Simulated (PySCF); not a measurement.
**Polarisability of `C[c+]1cc1-c1ccco1`**

C8H7O (charge +1).
Cartesian coordinates in Å at the GFN2-xTB level; atoms count from 1:
```
atom  x, y, z in Å
C1    -2.6379    1.4804    0.3521
C2    -1.7635    0.3884    0.6885
C3    -1.4795   -0.7430    1.3920
C4    -0.5227   -0.2697    0.4878
C5     0.7018   -0.3773   -0.1273
C6     1.7228   -1.3286    0.0239
C7     2.7374   -0.9509   -0.8476
C8     2.2887    0.1963   -1.4775
O9     1.0917    0.5431   -1.0602
H10   -2.2224    2.4057    0.7615
H11   -2.6769    1.6173   -0.7299
H12   -3.6369    1.3320    0.7574
H13   -1.7486   -1.4834    2.1085
H14    1.7038   -2.1716    0.6850
H15    3.6758   -1.4414   -1.0065
H16    2.7587    0.8117   -2.2238
```

Level: PBE0/def2-SVPD (PySCF), static field, nuclei fixed, core orbitals frozen in the response. The polarisability tensor in these axes (au):

```
x   130.59 -17.45 -32.91
y   -17.45  76.60 -10.09
z   -32.91 -10.09  76.56
```

Question: Diagonalise the tensor; give its mean and Δα, where Δα² is half the sum of the squared differences of the eigenvalues.

Answer: Principal values 50.06, 85.61 and 148.07 au; mean 94.58 au = 14.02 Å³ = 15.59 × 10⁻⁴⁰ C²·m²/J; Δα = 85.94 au (91 % of the mean).

Question: Sum over states: ᾱ = Σ f/ω², ω in Eh. What share falls to these 6 lowest TDDFT singlets (eV, f)? 4.70, 0.5791; 5.18, 0.0304; 5.50, 0.0920; 6.18, 0.0001; 6.49, 0.0136; 6.96, 0.0005.

Answer: They add up to 22.72 au, 24.0 % of the 94.58 au; the largest single term is 19.39 au, from the state at 4.70 eV. Terms in order: 19.39, 0.84, 2.25, 0.00, 0.24, 0.01 au. Higher excitations give the rest. The strengths listed sum to 0.716.

Question: Rayleigh depolarisation ratio (linearly polarised light, static tensor)?

Answer: ρ = 3Δα²/(45ᾱ² + 4Δα²) = 22156.5/(402539 + 29542.0) = 0.0513.

Question: Give the principal axes and the span of the nuclei along them.

Answer: Largest value along (0.90, -0.17, -0.39), where the nuclei span 7.77 Å; middle along (-0.10, 0.82, -0.57), 4.32 Å; least along (0.42, 0.55, 0.73), 1.70 Å. The response follows the extents in order.

One conformer (not necessarily the lowest) at the GFN2-xTB geometry, without solvent, vibrations or thermal averaging.

Cost: the TDDFT PBE0/def2-SVPD run behind this (16 atoms in its input) took 43 s of wall time on one thread of Arm Neoverse V1, with a peak memory of 0.93 GiB. The host was shared with other jobs.
